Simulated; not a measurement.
Initial-state core-level shifts of neutral radium when its valence configuration changes from [Rn] 7s2. Calculated with a radial shooting solver on a logarithmic mesh with Libxc functionals: Dirac Kohn-Sham, PBE, spin-unpolarised, spherical densities, finite nucleus; open shells fill j = l - 1/2 first; Fermi nuclear charge, rms radius 5.7211 fm. Shifts are changes of the shell-averaged eigenvalues in eV (positive: less bound); the change of the density at the nucleus, which sets a Mossbauer isomer shift, is in e/bohr^3, on a base of 4.434e+06.

| valence | 2p | 5p | 6s | 6p | density at nucleus |
|---|---|---|---|---|---|
| 6d2 | +0.948 | +0.951 | +0.994 | +0.856 | -167.4 |
| 5f1 7s1 | -3.137 | -3.104 | -3.121 | -3.101 | -58.9 |
| 6d1 7s1 | +0.593 | +0.593 | +0.610 | +0.532 | -88.3 |
| 7s1 7p1 | -1.085 | -1.081 | -1.067 | -1.024 | -69.0 |
| 5f0.5 7s1.5 | -2.152 | -2.145 | -2.128 | -2.104 | -19.9 |
| 7s1.5 7p0.5 | -0.553 | -0.552 | -0.545 | -0.524 | -33.4 |
| 5f2 | -3.112 | -2.980 | -3.234 | -3.331 | -169.3 |
| 5f1 6d1 | -2.587 | -2.577 | -2.545 | -2.606 | -164.1 |

Cost: 9 timed runs behind this took 0.2 to 0.5 s of wall time each (median 0.21 s), on one thread (processor not recorded).
